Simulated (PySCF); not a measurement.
Isomers of C8H16: computed energies against enthalpies of formation

**Measured values to compare with.**

From CRC Handbook of Chemistry and Physics, for the gas at 298.15 K: enthalpy of formation of `C[C@@H]1CCC[C@H](C)C1` -184.6 kJ/mol; enthalpy of formation of `C[C@H]1CC[C@H](C)CC1` (trans-1,4-dimethylcyclohexane) -184.5 kJ/mol; enthalpy of formation of `CC1(C)CCCCC1` (1,1-dimethylcyclohexane) -180.9 kJ/mol; enthalpy of formation of `C[C@@H]1CCCC[C@H]1C` (trans-1,2-dimethylcyclohexane) -179.9 kJ/mol; enthalpy of formation of `C[C@@H]1CCC[C@@H](C)C1` -176.5 kJ/mol; enthalpy of formation of `CCC1CCCCC1` -171.5 kJ/mol; enthalpy of formation of `C=C(C)CC(C)(C)C` (diisobutylene) -110.5 kJ/mol.

The results are set against them at the end.

Differences of these values give the isomerisation enthalpies. Geometries: GFN2-xTB; runs in PySCF, gas phase, with a dispersion term only where the level names one. Total electronic energies (Eh):

```tsv
SMILES	PBE0/pcSseg-1
C[C@@H]1CCC[C@H](C)C1	-314.07736
C[C@H]1CC[C@H](C)CC1	-314.07745
CC1(C)CCCCC1	-314.07527
C[C@@H]1CCCC[C@H]1C	-314.07539
C[C@@H]1CCC[C@@H](C)C1	-314.07465
CCC1CCCCC1	-314.07389
C=C(C)CC(C)(C)C	-314.03966
```

Zero-point and thermal terms are left out, so the computed numbers are electronic energies.

**Comparison with experiment**

Relative to `C[C@@H]1CCC[C@H](C)C1`, the lowest by measurement, in kJ/mol (measured: enthalpies at 298.15 K; computed: electronic energies):

| SMILES | measured | PBE0/pcSseg-1 |
| --- | --- | --- |
| C[C@@H]1CCC[C@H](C)C1 | 0.0 | 0.0 |
| C[C@H]1CC[C@H](C)CC1 | 0.1 | -0.2 |
| CC1(C)CCCCC1 | 3.7 | 5.5 |
| C[C@@H]1CCCC[C@H]1C | 4.7 | 5.2 |
| C[C@@H]1CCC[C@@H](C)C1 | 8.1 | 7.1 |
| CCC1CCCCC1 | 13.1 | 9.1 |
| C=C(C)CC(C)(C)C | 74.1 | 99.0 |

Measured values: -184.6 kJ/mol (298.15 K; CRC Handbook of Chemistry and Physics) for the first row; the others come from the same table. Mean unsigned miss over the other isomers: PBE0/pcSseg-1 5.4 kJ/mol. The two lowest measured values lie only 0.1 kJ/mol apart, so their order may not be settled by the table. One conformer stands for `C[C@@H]1CCC[C@H](C)C1`, `C[C@H]1CC[C@H](C)CC1`, `C[C@@H]1CCCC[C@H]1C`, `C[C@@H]1CCC[C@@H](C)C1`, `CCC1CCCCC1` and `C=C(C)CC(C)(C)C`, not necessarily the lowest, while the measurement averages over conformers. Where a level misses, the cause wasn't examined.

Shape of the structure used: `[CH2:1]=[C:2]([CH3:3])[CH2:4][C:5]([CH3:6])([CH3:7])[CH3:8]`: C1–C2–C4–C5 -84°, C2–C4–C5–C6 64°.

Time and hardware: 7 timed runs behind this (PBE0/pcSseg-1 NMR shielding; inputs of 24 atoms) took 31 to 69 s of wall time each (median 40 s), on one thread (processor not recorded).
